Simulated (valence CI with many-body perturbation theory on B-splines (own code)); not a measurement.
Level structure of Rg LXXIX

Level of theory: configuration interaction combined with many-body perturbation theory (CI+MBPT): five valence electrons over a frozen Dirac-Fock core [Ar] 3d10, radial functions for each j: 11 s, 11 p, 10 d, 8 f, 5 g, 2 h, with the one-electron correlation potential Σ1, the two-electron term Σ2, the three-electron term Σ3, Breit, model QED; selected CI, second order for the rest, scaled by the run's own slope (own B-spline code, finite nucleus).

No measured spectrum was set against this ion. As an estimate, large intervals hold to a few tenths of a per cent, small ones and those within an open d or f shell to about a per cent. Among the levels kept, up to 2300 cm⁻¹ of a level comes from second order outside the variational space, and about a tenth of that is noise between levels of different J, which matters for small intervals. The start configuration was taken from a lighter ion of the sequence.

Levels 1 to 45 of 180, with energies above the lowest level, (4s^2 4p1/2^2 4p3/2) J=3/2. "Leading %" is the weight of the configuration and term that name the level; weights of strongly mixed levels are sums over their largest components and can fall short. In the jj column 3d3/2^4 stands for four electrons in 3d with j = 3/2. Lifetimes count E1, E2, E3, M1 and M2 decay at the calculated energies, and are blank where another channel may lead or the interval is too uncertain; long ones can be off by a factor of two.

```
No.  Configuration  Term    J  E (eV)  Leading %                      Leading jj  Lifetime      g
  1         4s²4p³   ²P°  3/2     0.0         49      4s^2 4p1/2^2 4p3/2 (100 %)            1.325
  2       4s²4p²4d    ²D  3/2   294.8         43      4s^2 4p1/2^2 4d3/2 (100 %)   13.1 ps  0.782
  3       4s²4p²4d    ²D  5/2   471.2         37      4s^2 4p1/2^2 4d5/2 (100 %)    490 fs  1.189
  4       4s²4p²4f   ²F°  5/2   785.0         42      4s^2 4p1/2^2 4f5/2 (100 %)    632 fs  0.844
  5       4s²4p²4f   ²F°  7/2   841.9         38      4s^2 4p1/2^2 4f7/2 (100 %)   1.37 ps  1.131
  6         4s²4p³   ⁴S°  3/2   888.7         55      4s^2 4p1/2 4p3/2^2 (100 %)    163 ps  1.455
  7         4s²4p³   ²D°  5/2   897.5         99       4s^2 4p1/2 4p3/2^2 (99 %)   46.0 ps  1.184
  8         4s²4p³   ²P°  1/2   909.7        100      4s^2 4p1/2 4p3/2^2 (100 %)    234 ps  0.644
  9          4s4p⁴    ⁴P  5/2  1099.1         66       4s 4p1/2^2 4p3/2^2 (98 %)    204 fs  1.453
 10          4s4p⁴    ²S  1/2  1126.1         62       4s 4p1/2^2 4p3/2^2 (94 %)   81.0 fs  1.997
 11          4s4p⁴    ²P  3/2  1127.6         48       4s 4p1/2^2 4p3/2^2 (90 %)   43.9 fs  1.177
 12       4s²4p²4d    ⁴F  5/2  1180.8         46   4s^2 4p1/2 4p3/2 4d3/2 (99 %)   17.2 ps  0.957
 13       4s²4p²4d    ⁴F  3/2  1182.8         40   4s^2 4p1/2 4p3/2 4d3/2 (98 %)    474 fs  0.884
 14       4s²4p²4d    ⁴D  1/2  1182.8         80   4s^2 4p1/2 4p3/2 4d3/2 (99 %)   17.6 ps  0.190
 15       4s²4p²4d    ²G  7/2  1190.4         57   4s^2 4p1/2 4p3/2 4d3/2 (99 %)   56.7 ps  1.004
 16       4s²4p²4d    ²D  5/2  1217.1         38   4s^2 4p1/2 4p3/2 4d3/2 (98 %)   24.1 fs  1.133
 17       4s²4p²4d    ²D  3/2  1221.6         36   4s^2 4p1/2 4p3/2 4d3/2 (91 %)   16.1 fs  1.181
 18       4s²4p²4d    ²P  1/2  1222.8         39   4s^2 4p1/2 4p3/2 4d3/2 (96 %)   20.6 fs  1.667
 19       4s²4p²4d    ⁴D  7/2  1343.2         49  4s^2 4p1/2 4p3/2 4d5/2 (100 %)    129 ps  1.302
 20       4s²4p²4d    ²G  9/2  1353.4         65  4s^2 4p1/2 4p3/2 4d5/2 (100 %)    577 ps  1.173
 21       4s²4p²4d    ²P  3/2  1356.3         48   4s^2 4p1/2 4p3/2 4d5/2 (99 %)    653 fs  1.316
 22       4s²4p²4d    ²F  5/2  1359.7         39   4s^2 4p1/2 4p3/2 4d5/2 (99 %)    688 fs  1.099
 23       4s²4p²4d    ⁴P  5/2  1374.9         42   4s^2 4p1/2 4p3/2 4d5/2 (98 %)    236 fs  1.295
 24       4s²4p²4d    ²F  7/2  1378.5         68   4s^2 4p1/2 4p3/2 4d5/2 (99 %)    279 fs  1.134
 25       4s²4p²4d    ²D  3/2  1383.1         60   4s^2 4p1/2 4p3/2 4d5/2 (99 %)    415 fs  0.936
 26       4s²4p²4d    ²P  1/2  1384.9         55   4s^2 4p1/2 4p3/2 4d5/2 (99 %)    346 fs  1.218
 27        4s4p³4d   ⁴D°  5/2  1390.5         29   4s 4p1/2^2 4p3/2 4d3/2 (98 %)   4.02 ps  1.232
 28        4s4p³4d   ⁴D°  3/2  1391.3         30   4s 4p1/2^2 4p3/2 4d3/2 (98 %)    928 fs  1.233
 29        4s4p³4d   ⁴P°  1/2  1392.1         48   4s 4p1/2^2 4p3/2 4d3/2 (99 %)   6.11 ps  2.258
 30        4s4p³4d   ²F°  7/2  1400.4         27   4s 4p1/2^2 4p3/2 4d3/2 (98 %)   4.19 ps  1.207
 31        4s4p³4d   ²D°  3/2  1416.4         35   4s 4p1/2^2 4p3/2 4d3/2 (93 %)   79.8 fs  1.006
 32        4s4p³4d   ²F°  5/2  1423.7         36   4s 4p1/2^2 4p3/2 4d3/2 (96 %)   40.7 fs  0.925
 33        4s4p³4d   ⁴D°  1/2  1425.4         44   4s 4p1/2^2 4p3/2 4d3/2 (95 %)   49.8 fs  0.539
 34       4s²4p4d²   ⁴G°  5/2  1482.5         48       4s^2 4p1/2 4d3/2^2 (96 %)   59.8 fs  0.758
 35       4s²4p4d²   ²P°  1/2  1515.8         48       4s^2 4p1/2 4d3/2^2 (95 %)   24.7 fs  0.641
 36       4s²4p4d²   ²D°  3/2  1523.8         40       4s^2 4p1/2 4d3/2^2 (93 %)   13.2 fs  0.805
 37        4s4p³4d   ⁴F°  9/2  1550.1         51   4s 4p1/2^2 4p3/2 4d5/2 (99 %)   11.7 ps  1.325
 38        4s4p³4d   ²D°  5/2  1567.4         30   4s 4p1/2^2 4p3/2 4d5/2 (98 %)    206 fs  1.358
 39        4s4p³4d   ⁴D°  7/2  1575.5         31   4s 4p1/2^2 4p3/2 4d5/2 (96 %)    300 fs  1.255
 40        4s4p³4d   ²D°  3/2  1578.5         37   4s 4p1/2^2 4p3/2 4d5/2 (96 %)    232 fs  1.109
 41        4s4p³4d   ⁴D°  7/2  1586.4         33   4s 4p1/2^2 4p3/2 4d5/2 (94 %)   59.3 fs  1.209
 42        4s4p³4d   ²P°  1/2  1596.9         50   4s 4p1/2^2 4p3/2 4d5/2 (98 %)    394 fs  0.733
 43        4s4p³4d   ²P°  3/2  1600.3         32   4s 4p1/2^2 4p3/2 4d5/2 (93 %)   60.7 fs  1.325
 44        4s4p³4d   ²D°  5/2  1604.7         35   4s 4p1/2^2 4p3/2 4d5/2 (93 %)   61.8 fs  1.106
 45       4s²4p4d²   ⁴G°  7/2  1647.7         42   4s^2 4p1/2 4d3/2 4d5/2 (83 %)    880 fs  1.000
```

The ionisation energy to 4s²4p² ³P0 of the next ion comes out as 6436.9 eV. All 180 levels together are meant to be complete up to 2281.0 eV.

Run time: a run of the calculation behind this took 4.9 min (wall time) on one thread of Arm Neoverse V2. The host was shared with other jobs.
